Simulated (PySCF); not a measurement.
**Ce(II) with different ligands**

Computed with PySCF 2.14.0, PBE0, def2-SVP on the ligands, density fitting, scalar-relativistic core potentials, no spin-orbit coupling, vacuum. The metal has lcecp-0-SVP with ECP48. Each complex is relaxed within the symmetry of a template of the same shape. Distances are means of the shortest metal–ligand contacts, charges and spins Mulliken's; removal energies are rigid, with the ligand's formal charge and no counterpoise, so too large; for an anion taken off a cation in vacuum most of it is the attraction of opposite charges, and multiply charged cations can part far more cheaply with an electron moved from ligand to metal. lcecp potentials hold a fixed number of 4f electrons in the core, out of states, spins and gaps. Ligands: NCS thiocyanate bound by N.

| complex | point group | M–first ligand (Å) | charge on M (e) | dipole (D) | removal of one first-named ligand (eV) | strongest infrared band, degenerate modes summed (cm⁻¹) | unstable modes (below −25 cm⁻¹) |
| --- | --- | --- | --- | --- | --- | --- | --- |
| Ce(OH)2 | C2v | 2.225 | 0.89 | 3.61 | 9.43 | – | 0 |
| Ce(CH3)2 | C2v | 2.606 | 0.85 | 6.38 | 7.82 | – | 2 (soft) |
| Ce(SH)2 | C2v | 2.811 | 0.75 | 8.78 | 7.39 | 268 | 0 |
| Ce(BH4)2 | C2, nearly D3 | 2.520 | 0.87 | 0.20 | 6.83 | 2261 | 0 |
| CeI2 | C2v | 3.086 | 0.87 | 5.69 | 6.30 | 172 | 0 |
| Ce(NCS)2 | C2v | 2.419 | 1.18 | 8.72 | 6.47 | 2100 | 0 |

Problem. A further member has point group C2, M–first ligand (Å) 2.235, charge on M (e) 0.99, dipole (D) 5.04, removal of one first-named ligand (eV) 8.27, unstable modes (below −25 cm⁻¹) 2 (soft). Which complex is it?

Solution. Ce(OCH3)2. This is one of several that fit.

Members with unstable modes aren't minima as they stand: saddle points kept by symmetry or, where the modes are soft, flat surfaces and noise. Moved off a saddle point of the template and relaxed again: Ce(OCH3)2. One start shape was tried for each, so a minimum needn't be the lowest isomer. Oxidation states forced by the potential, rare, strongly oxidising or of another configuration in reality: Ce(OH)2, Ce(CH3)2, Ce(SH)2, Ce(BH4)2, Ce(OCH3)2, CeI2, Ce(NCS)2.

Run times: 28 timed runs behind this (inputs of 3 to 11 atoms) took 0.3 s to 3.9 min of wall time each (median 19 s), on 2 threads of various Arm Neoverse and Intel Xeon processors. The hosts were shared with other jobs.
